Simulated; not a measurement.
Problem. All-electron atom: Rf II in [Rn] 5f14 6d1 7s2 (the NIST ground configuration). Method: scalar-relativistic Kohn-Sham, r2SCAN, spin-polarised, spherical densities, finite nucleus; open shells are filled with parallel spins first (spin-orbit coupling, left out, can overturn this in heavy ions); meta-GGA in the generalised Kohn-Sham scheme; Fermi nuclear charge, rms radius 5.95 fm (estimated from 0.836 A^(1/3) + 0.57 fm); hard spherical wall at 3.5 bohr; computed with a radial shooting solver on a logarithmic mesh with Libxc functionals. Some entries of the table are withheld. Estimate them.

orbital  occ.  eigenvalue (eV)  <r^2> (bohr^2)
1s down     1        -157808.2       0.0001811
1s up       1        -157808.2       0.0001811
2s up       1        -31051.92        0.002659
2s down     1        -31051.88        0.002659
2p up       3        -24463.94        0.002577
2p down     3        -24463.90        0.002577
3s down     1        -8154.933         0.01712
3s up       1        -8154.930         0.01712
3p down     3        -6370.160         0.01948
3p up       3        -6370.157         0.01948
3d up       5        -5106.755         0.01647
3d down     5        -5106.740         0.01647
4s up       1        -2231.650         0.07708
4s down     1        -2231.630         0.07708
4p up       3        -1650.635         0.09363
4p down     3        -1650.622         0.09363
4d up       5        -1166.726          0.1011
4d down     5        -1166.706          0.1011
4f up       7        -690.9603         0.09411
4f down     7        -690.9413         0.09411
5s up       1        -529.5428          0.3106
5s down     1        -529.4764          0.3106
5p up       3        -342.2900          0.4051
5p down     3        -342.2444          0.4052
5d up       5        -172.9652          0.5388
5d down     5        -172.9368          0.5387
6s up       1         -79.4409           1.484
6s down     1         -79.1197           1.473
6p up       3         -35.7749           2.373
6p down     3         -35.0150           2.351
5f up       7         -18.3389           1.069
5f down     7         -18.1714           1.057
6d up       1          -0.2020           3.872
6d down     0           0.8290           3.869
7s up       1              (1)           5.000
7s down     1              (2)           5.027
7p up       0              (3)           5.268
7p down     0              (4)           5.285
6f up       0          31.2914             (5)
6f down     0          32.2179             (6)
7d up       0          51.1797           4.978
7d down     0          51.7349           4.946

Solution. 
(1) 7s up eigenvalue (eV): 1.8788
(2) 7s down eigenvalue (eV): 2.7172
(3) 7p up eigenvalue (eV): 21.1480
(4) 7p down eigenvalue (eV): 21.6625
(5) 6f up <r^2> (bohr^2): 5.167
(6) 6f down <r^2> (bohr^2): 5.171

Timing: the run behind this took 0.44 s on one thread (processor not recorded).
